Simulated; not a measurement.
A set of 12 reactions (atomization), with CCSD(T)/CBS values in kJ/mol:

```json
{"reaction": "`CN[SiH](C)O` → 2 C• + 9 H• + N• + O• + Si•", "ΔE": "5252.0"}
{"reaction": "`CN([Si](N)(O)O)[Si](N)(F)F` → C• + 2 F• + 9 H• + 3 N• + 2 O• + 2 Si•", "ΔE": "7744.8"}
{"reaction": "`[Br][SnH]([Br])[Br]` → 3 Br• + H• + Sn•", "ΔE": "1188.7"}
{"reaction": "`C1O[SiH2][Se]1` → C• + 4 H• + O• + Se• + Si•", "ΔE": "2809.0"}
{"reaction": "`[OH][InH][F]` → F• + 2 H• + In• + O•", "ΔE": "1462.0"}
{"reaction": "`C#[C][Al]([F])[Cl]` → Al• + 2 C• + Cl• + F• + H•", "ΔE": "2613.7"}
{"reaction": "`[SiH3]C(Cl)Br` → Br• + C• + Cl• + 4 H• + Si•", "ΔE": "2386.2"}
{"reaction": "`[SiH3]C=C=C[SiH3]` → 3 C• + 8 H• + 2 Si•", "ΔE": "4726.5"}
{"reaction": "`[CH3][Al]([SiH3])[O][SiH3]` → Al• + C• + 9 H• + O• + 2 Si•", "ΔE": "4698.5"}
{"reaction": "`BCBS` → 2 B• + C• + 6 H• + S•", "ΔE": "3566.0"}
{"reaction": "`OPN[SiH3]` → 6 H• + N• + O• + P• + Si•", "ΔE": "3214.1"}
{"reaction": "`[SiH3][SiH2][SiH2][SiH3]` → 10 H• + 4 Si•", "ΔE": "4027.5"}
```

Isolated molecules relaxed with PBE0-D4/def2-TZVP; ΔE leaves out vibrations. CCSD(T)/CBS is the MP2 limit (def2-TZVPP, def2-QZVPP) plus CCSD(T) − MP2 in def2-TZVPP, frozen cores. This one scheme is used for every species, atoms too. DFT in def2-TZVPP. B3LYP here is the variant with VWN-RPA as its local correlation; programs differ in this. No spin–orbit coupling; open shells (•) take unrestricted orbitals. Spin–orbit coupling would lower the free atoms: a little for Al, B, C, Cl, F, O, S, Si; clearly for Br, Se; strongly for In, Sn. def2 core potentials past Kr. For Br, In, Se, Sn outer-core shells are correlated without core-valence functions, so the limit isn't a true one: a few kJ/mol of doubt a bond, and 10 to 20 or more in all where bonds break to atoms. Scalar relativity is left out up to krypton. One conformer a species, not always the lowest.

Question: Give the mean, mean absolute and largest difference (level minus CCSD(T)/CBS, kJ/mol) for: PBE-D4, r2SCAN-D4, B3LYP-D4, ωB97X-V, PBE, r2SCAN, PBE0, B3LYP, HF/def2-TZVPP, MP2/def2-TZVPP, SCS-MP2/def2-TZVPP, CCSD/def2-TZVPP, CCSD(T)/def2-TZVPP, MP2/def2-QZVPP. (An estimate is asked.)

Answer: The calculation gave: 
```json
{"level": "PBE-D4", "mean": "21.8", "mean absolute": "46.3", "largest": "90.7"}
{"level": "r2SCAN-D4", "mean": "-6.5", "mean absolute": "20.4", "largest": "54.4"}
{"level": "B3LYP-D4", "mean": "-19.2", "mean absolute": "29.1", "largest": "-72.5"}
{"level": "ωB97X-V", "mean": "6.7", "mean absolute": "18.2", "largest": "41.0"}
{"level": "PBE", "mean": "-2.7", "mean absolute": "37.3", "largest": "-107.3"}
{"level": "r2SCAN", "mean": "-12.6", "mean absolute": "24.0", "largest": "-64.2"}
{"level": "PBE0", "mean": "-52.8", "mean absolute": "57.9", "largest": "-134.1"}
{"level": "B3LYP", "mean": "-58.9", "mean absolute": "59.7", "largest": "-132.9"}
{"level": "HF/def2-TZVPP", "mean": "-993.7", "mean absolute": "993.7", "largest": "-2344.7"}
{"level": "MP2/def2-TZVPP", "mean": "-59.0", "mean absolute": "66.3", "largest": "-170.3"}
{"level": "SCS-MP2/def2-TZVPP", "mean": "-65.6", "mean absolute": "65.6", "largest": "-110.6"}
{"level": "CCSD/def2-TZVPP", "mean": "-159.9", "mean absolute": "159.9", "largest": "-380.8"}
{"level": "CCSD(T)/def2-TZVPP", "mean": "-107.8", "mean absolute": "107.8", "largest": "-257.7"}
{"level": "MP2/def2-QZVPP", "mean": "5.4", "mean absolute": "35.9", "largest": "-111.3"}
```

The largest T1 diagnostic in the set is 0.018, for Al• (customary mark 0.045).

CCSD(T)/CBS is a level of theory with its own doubt, and the functionals carry their triple-zeta basis error, so these figures describe this set and don't rank the functionals.

Wall times of runs on species here (5 to 19 atoms): PBE-D4/def2-TZVPP single point (12 runs), 1.1 to 12 s each on 2 to 4 threads, plus one NVIDIA H100 GPU for one of the runs; r2SCAN-D4/def2-TZVPP single point (12 runs), 2.1 to 17 s each on 2 to 4 threads, plus one NVIDIA H100 GPU for one of the runs; wB97X-V/def2-TZVPP single point (12 runs), 3.3 to 28 s each on 2 to 4 threads, plus one NVIDIA H100 GPU for one of the runs; CCSD(T)/def2-QZVPP single point, 10 s on one NVIDIA H100 GPU, with 2 threads; PBE0-D4/def2-TZVP relaxation (12 runs), 9 s to 5.3 min each on 2 to 4 threads, plus one NVIDIA H100 GPU for one of the runs; PBE0-D4/def2-TZVP vibrational analysis (8 runs), 72 s to 5.5 min each on 2 to 4 threads. They ran on various AMD EPYC, Arm Neoverse and Intel Xeon processors (where recorded). Some hosts and some GPUs were shared with other jobs. The program was a development build.
